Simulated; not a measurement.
Species: Pa. Configuration: [Rn] 5f2 6d1 7s2. All-electron calculation, scalar-relativistic Kohn-Sham, LDA (Slater exchange, Perdew-Wang correlation), spin-polarised, spherical densities, finite nucleus; open shells are filled with parallel spins first (spin-orbit coupling, left out, can overturn this in heavy ions); Fermi nuclear charge, rms radius 5.6995 fm. Program: a radial shooting solver on a logarithmic mesh with Libxc functionals.

Local quantities along the radius. ELF = 1/(1 + alpha^2) is the electron localisation function; alpha = (tau - tau_W)/tau_unif compares the Pauli kinetic energy density with that of the uniform gas (summed over spins); -r V(r) is the screened charge that the Kohn-Sham potential of spin up presents (atomic units); r v_xc is r times the local exchange-correlation potential of spin up (hartree bohr); 4 pi r^2 rho is in e/bohr. tau is taken from the large components.

r (bohr)     ELF    alpha  -r V(r)    r v_xc  4 pi r^2 rho
0.0005508  1.000  0.01752    90.66  -0.07281         9.175
0.0007585  1.000  0.01918    90.53  -0.09397         14.32
0.001045   1.000  0.02164    90.34   -0.1206         21.99
0.001438   0.999  0.02540    90.08   -0.1538         33.05
0.001997   0.999  0.03157    89.72   -0.1952         48.73
0.00275    0.998  0.04176    89.23   -0.2433         68.42
0.003787   0.996  0.06025    88.58   -0.2979         91.15
0.005215   0.991  0.09722    87.70   -0.3563         113.1
0.007182   0.969   0.1799    86.54   -0.4133         128.1
0.00989    0.872   0.3835    85.02   -0.4625         130.0
0.01362    0.578   0.8548    83.05   -0.5023         120.6
0.01876    0.341    1.390    80.54   -0.5517         115.7
0.02604    0.461    1.081    77.28   -0.6499         135.9
0.03586    0.710   0.6387    73.32   -0.7801         170.2
0.04938    0.693   0.6654    68.51   -0.8746         173.4
0.068      0.392    1.244    62.81   -0.9178         144.5
0.09365    0.474    1.053    56.24    -1.043         153.0
0.129      0.707   0.6443    48.92    -1.201         168.6
0.1776     0.407    1.208    41.13    -1.194         118.5
0.2446     0.455    1.094    33.14    -1.303         110.6
0.3395     0.714   0.6326    25.29    -1.474         114.1
0.4676     0.392    1.246    18.77    -1.329         58.82
0.6439     0.494    1.012    13.44    -1.302         38.51
0.8867     0.600   0.8171    9.159    -1.318         27.15
1.221      0.370    1.305    5.971    -1.207         13.66
1.682      0.569   0.8706    3.781    -1.164         8.180
2.316      0.423    1.167    2.342    -1.043         3.766
3.189      0.233    1.816    1.471   -0.9020         1.523
4.427      0.473    1.056   0.9788   -0.8032        0.7083
6.097      0.462    1.080   0.6577   -0.6264        0.2119
8.396      0.079    3.412   0.3793   -0.3768       0.02609
11.56      0.001    31.01   0.1591   -0.1591      0.001041

On this mesh the ELF has minima near r = 0.019, 0.080, 0.21, 0.55, 1.2, 3.2 bohr, which separate the shells, and maxima near 0.042 (0.74), 0.13 (0.71), 0.34 (0.71), 0.76 (0.64), 1.7 (0.57), 5.2 (0.54).

The run behind this took 0.32 s on one thread of Arm Neoverse V2. The host was shared with other jobs.
